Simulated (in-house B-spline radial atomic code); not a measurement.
**Sg8+: [Rn] 5f12**

Level of theory: Dirac-Kohn-Sham OLYP, spherical fractional occupations, Fermi nucleus of rms radius 5.96664 fm; calculated with a radial B-spline atomic code at the basis-set limit.

Z_r = [3n² - l(l+1)]/(2<r>); Z_e = n√(-2ε); the last column is Slater's effective charge. Values are occupation-weighted means over j. An effective charge above Z reflects the relativistic contraction of the inner shells.

```
shell  electrons   ε (eV)  <r> (bohr)     Z_r     Z_e  Slater
   1s          2  -165220     0.01088  137.84  110.20  105.70
   2s          2   -32801     0.04471  134.21   98.20  101.85
   2p          6   -26558     0.04346  115.06   88.36  101.85
   3s          2  -8734.2      0.1176  114.81   76.01   94.75
   3p          6  -7020.8      0.1239  100.88   68.15   94.75
   3d         10  -5481.3      0.1159   90.61   60.21   84.85
   4s          2  -2495.8      0.2527   94.97   54.18   78.25
   4p          6  -1929.4       0.276   83.33   47.63   78.25
   4d         10  -1365.1      0.2886   72.77   40.07   66.85
   4f         14     -875      0.2764   65.12   32.08   55.45
   5s          2  -694.52      0.5056   74.17   35.72   48.35
   5p          6  -505.52      0.5718   63.84   30.48   48.35
   5d         10  -309.63      0.6574   52.48   23.85   34.85
   6s          2  -200.08       1.044   51.71   23.01   18.05
   6p          6  -148.05       1.241   42.70   19.79   18.05
   5f         12   -143.6      0.8168   38.57   16.24   24.15
```

The least bound orbital is 6p3/2 at -137.9 eV, and it is also the most diffuse (<r> = 1.304 bohr).

Spin-orbit splittings of the orbital energies (j = l + 1/2 above j = l - 1/2 when positive): 2p 7968 eV, 3p 1903 eV, 3d 347.2 eV, 4p 530.4 eV, 4d 90.52 eV, 4f 26.02 eV, 5p 145.7 eV, 5d 21.41 eV, 6p 30.48 eV, 5f 4.085 eV.

For the 1s electron the small component carries 17.9 % of the norm, the zero-frequency Breit interaction raises the level by 853.1 eV, self-energy by 644.3 eV, and vacuum polarisation lowers it by 203.3 eV.

Time and hardware: the calculation behind this took 2.1 s of wall time on one thread (processor not recorded).
